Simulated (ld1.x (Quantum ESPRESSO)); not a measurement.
BP86 TM dataset for At, scalar-relativistic all-electron reference.

```json
{"Element": "astatine (At)", "Generator": "ld1.x (Quantum ESPRESSO) 7.5", "Type": "norm-conserving Troullier–Martins (Kleinman–Bylander form)", "Functional": "BP86", "Relativity": "scalar-relativistic", "Frozen core": "[Kr] 4d10 4f14 5s2", "Valence charge": "23", "Reference configuration": "5p6 5d10 6s2 6p5", "Partial waves": "6s (bound): rc 1.75 bohr; 5p (bound): rc 1.10 bohr; 5d (bound): rc 1.95 bohr; 5f channel at -0.1 Ry: rc 2.00 bohr", "Local potential": "all-electron potential smoothed inside 1.90 bohr (lloc = -1)", "Core correction": "Bessel-smoothed model core, default radius (core density twice the valence density)"}
```

Occupied shells without a wave of their own: 6p. They enter only through the test configuration that unscreens the potential, and ld1.x also counts them in the model core charge.

What the tests gave:

```
Cutoffs needed      : 160 Ry and 260 Ry (the cutoffs (Ry, on a coarse ladder) from which the occupation-weighted sum of valence levels, in a spherical-Bessel basis at the reference potential, stays within 10 and 1 mRy of its value at 400 Ry)
Ghost test          : ghost state, extra bound levels that the all-electron valence spectrum of the same l lacks: s at -28.8 eV; a true bound ghost makes a file unfit for plane-wave use (spherical-Bessel basis up to 400 Ry, 20 bohr box)
Configuration tests : 2 of 7 tests not solved or not reliable; not counted: 5p6 5d9 6s2 6p5 (solver errors, printed error -5601 eV); 5p6 5d9 6s2 6p6 (solver errors, printed error -29.0 eV)
```

Note: ghost state, extra bound levels that the all-electron valence spectrum of the same l lacks: s at -28.8 eV. A true bound ghost makes a file unfit for plane-wave use. The potential misses its own reference levels by up to 0.7 eV. ld1.x takes every shell without a wave as core, so the model core holds the 6p electrons as well and exchange and correlation see them twice. This cancels in the reference configuration, but the file is broken for other ones, and its errors say nothing about a proper core correction.

Generation and tests took about 2.3 s on one core of a shared server CPU.
